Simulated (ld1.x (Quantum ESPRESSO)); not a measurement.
Cutoff test, erbium, TM

| Item | Value |
| --- | --- |
| Element | erbium (Er) |
| Generator | ld1.x (Quantum ESPRESSO) 7.5 |
| Type | norm-conserving Troullier–Martins (Kleinman–Bylander form) |
| Functional | PBEsol |
| Relativity | scalar-relativistic |
| Frozen core | [Kr] 4d10 5s2 |
| Valence charge | 20 |
| Reference configuration | 4f12 5p6 5d0 6s2 6p0 |
| Partial waves | 6s (bound): rc 2.85 bohr; 5d (bound, empty): rc 3.75 bohr; 4f (bound): rc 1.15 bohr; 5p (bound): rc 1.50 bohr |
| Local potential | the p channel |
| Core correction | a·sin(br)/r model core inside 0.55 bohr |

The pseudo-atom Hamiltonian at the reference potential is diagonalised in spherical Bessel functions j_l(qr) that vanish at 20 bohr, with q² up to the cutoff. All-electron valence levels (Ry): 6s -0.2829, 5d -0.0683, 4f -0.2338, 5p -1.9415, 6p -0.0818.

Question: How do the lowest levels (Ry) of each channel move with the cutoff, and are there ghosts?

Answer:

```tsv
cutoff (Ry)	s #1	s #2	d #1	d #2	f #1	p #1	p #2	p #3	Σ f·Δε (mRy)
8	-0.2821	-0.0999	-0.0476	0.0612	0.0980	-1.7580	-0.0707	0.0531	5079.8
15	-0.2828	-0.1514	-0.0682	0.0577	0.0980	-1.8669	-0.0788	0.0503	4425.0
25	-0.3202	-0.2828	-0.0683	0.0577	0.0980	-1.9011	-0.0801	0.0498	4219.6
35	-0.3451	-0.2828	-0.0683	0.0577	0.0980	-1.9334	-0.0817	0.0493	4025.9
50	-0.3473	-0.2829	-0.0683	0.0577	0.0980	-1.9391	-0.0821	0.0492	3991.5
70	-0.3522	-0.2829	-0.0683	0.0577	0.0980	-1.9403	-0.0821	0.0492	3984.2
100	-0.3526	-0.2829	-0.0683	0.0577	0.0980	-1.9415	-0.0822	0.0492	3977.3
140	-0.3528	-0.2829	-0.0683	0.0577	0.0980	-1.9415	-0.0822	0.0492	3976.7
180	-0.3528	-0.2829	-0.0683	0.0577	0.0586	-1.9415	-0.0822	0.0492	3503.9
260	-0.3528	-0.2829	-0.0683	0.0577	-0.2287	-1.9415	-0.0822	0.0492	57.2
400	-0.3528	-0.2829	-0.0683	0.0577	-0.2334	-1.9415	-0.0822	0.0492	0.0
```

Result: ghost state, extra bound levels that the all-electron valence spectrum of the same l lacks: s at -4.8 eV (a true bound ghost makes a file unfit for plane-wave use); 10 mRy is reached at 300 Ry and 1 mRy at over 300 Ry.

3 of 7 tests not solved or not reliable.

The calculation behind this took 3.3 s of wall time on one thread (processor not recorded).
